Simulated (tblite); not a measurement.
Compound: C4H10BO2P.
SMILES with atom numbers: `[O:1]=[CH:2][C@@H:3]1[CH2:4][C@H:5]([BH2-:6][PH3+:7])[O:8]1` (hydrogens: H9 on C2; H10 on C3; H11, H12 on C4; H13 on C5; H14, H15 on B6; H16, H17, H18 on P7)
Bond orders are those of one Lewis drawing.

Computed with GFN2-xTB (tblite), gas phase: L-BFGS steps from a force-field or distance-geometry start until the largest atomic force falls under 0.01 eV/Å.

Geometry at step 9:
```
atom  x, y, z in Å
O1     -1.1531    0.4920   -2.2457
C2     -1.9062    0.5427   -1.3098
C3     -1.8070   -0.3248   -0.0860
C4     -1.2410    0.3328    1.1904
C5     -0.0267   -0.5815    0.9764
B6      1.3197    0.3010    0.7069
P7      2.3197   -0.3372   -0.7929
O8     -0.6900   -1.2041   -0.1743
H9     -2.7621    1.2489   -1.3010
H10    -2.7702   -0.8356    0.0690
H11    -1.7850    0.1903    2.1070
H12    -0.9899    1.3779    1.1049
H13     0.1046   -1.3863    1.7043
H14     2.0845    0.2845    1.6409
H15     1.0852    1.4312    0.3327
H16     1.7622   -0.7799   -1.9669
H17     3.2520   -1.3412   -0.6411
H18     3.1945    0.5958   -1.3266
```

**Question.** What forces act on the atoms?

**Answer.** 
```json
{"atom": "O1", "Fx (eV/Å)": "-0.148", "Fy (eV/Å)": "0.065", "Fz (eV/Å)": "0.281"}
{"atom": "C2", "Fx (eV/Å)": "0.139", "Fy (eV/Å)": "0.052", "Fz (eV/Å)": "-0.224"}
{"atom": "C3", "Fx (eV/Å)": "0.345", "Fy (eV/Å)": "-0.031", "Fz (eV/Å)": "0.148"}
{"atom": "C4", "Fx (eV/Å)": "0.034", "Fy (eV/Å)": "-0.108", "Fz (eV/Å)": "-0.087"}
{"atom": "C5", "Fx (eV/Å)": "-0.014", "Fy (eV/Å)": "-0.036", "Fz (eV/Å)": "-0.282"}
{"atom": "B6", "Fx (eV/Å)": "0.383", "Fy (eV/Å)": "0.285", "Fz (eV/Å)": "-0.037"}
{"atom": "P7", "Fx (eV/Å)": "0.117", "Fy (eV/Å)": "-0.130", "Fz (eV/Å)": "-0.106"}
{"atom": "O8", "Fx (eV/Å)": "0.095", "Fy (eV/Å)": "0.139", "Fz (eV/Å)": "-0.033"}
{"atom": "H9", "Fx (eV/Å)": "-0.005", "Fy (eV/Å)": "0.002", "Fz (eV/Å)": "0.087"}
{"atom": "H10", "Fx (eV/Å)": "0.121", "Fy (eV/Å)": "-0.101", "Fz (eV/Å)": "-0.102"}
{"atom": "H11", "Fx (eV/Å)": "-0.426", "Fy (eV/Å)": "-0.230", "Fz (eV/Å)": "0.209"}
{"atom": "H12", "Fx (eV/Å)": "-0.093", "Fy (eV/Å)": "0.306", "Fz (eV/Å)": "-0.131"}
{"atom": "H13", "Fx (eV/Å)": "-0.070", "Fy (eV/Å)": "0.169", "Fz (eV/Å)": "0.283"}
{"atom": "H14", "Fx (eV/Å)": "-0.185", "Fy (eV/Å)": "0.026", "Fz (eV/Å)": "-0.234"}
{"atom": "H15", "Fx (eV/Å)": "-0.046", "Fy (eV/Å)": "-0.237", "Fz (eV/Å)": "0.203"}
{"atom": "H16", "Fx (eV/Å)": "-0.189", "Fy (eV/Å)": "0.044", "Fz (eV/Å)": "-0.024"}
{"atom": "H17", "Fx (eV/Å)": "0.043", "Fy (eV/Å)": "-0.195", "Fz (eV/Å)": "0.018"}
{"atom": "H18", "Fx (eV/Å)": "-0.100", "Fy (eV/Å)": "-0.022", "Fz (eV/Å)": "0.033"}
```

The largest, 0.53 eV/Å, acts on H11; the rms over all components is 0.170 eV/Å. The forces sum to zero within rounding, as they must for an isolated molecule in no field.

**Question.** Give the force on H11 in Eh/bohr and in nN.

**Answer.** 0.527 eV/Å ÷ 51.422 = 0.01025 Eh/bohr, and 0.527 eV/Å × 1.602 = 0.84 nN.

**Question.** How far is this geometry from the end of the optimisation?

**Answer.** 0.533 eV above it, and 0.546 Å rms away after alignment. The bonds farthest from their final lengths, with half the difference of the two atoms' forces along the bond (positive lengthens):

```json
{"bond": "B6–P7", "now (Å)": "1.912", "final (Å)": "1.942", "force along bond (eV/Å)": "+0.03"}
{"bond": "B6–H15", "now (Å)": "1.213", "final (Å)": "1.190", "force along bond (eV/Å)": "-0.24"}
{"bond": "B6–H14", "now (Å)": "1.207", "final (Å)": "1.189", "force along bond (eV/Å)": "-0.25"}
{"bond": "C4–H11", "now (Å)": "1.075", "final (Å)": "1.087", "force along bond (eV/Å)": "+0.25"}
{"bond": "C4–H12", "now (Å)": "1.078", "final (Å)": "1.088", "force along bond (eV/Å)": "+0.19"}
{"bond": "P7–H18", "now (Å)": "1.386", "final (Å)": "1.394", "force along bond (eV/Å)": "-0.06"}
```

The angle farthest from its final value is C5–B6–P7, 112.4° against 98.1°.

Of the 5 listed bonds off by 0.010 Å or more, this force points towards the final length in 5.

The cost below is that of the whole relaxation. Time: 0.94 s. Hardware: an Arm Neoverse V1 with one thread, shared host with 32 logical CPUs at a one-minute load of 17.
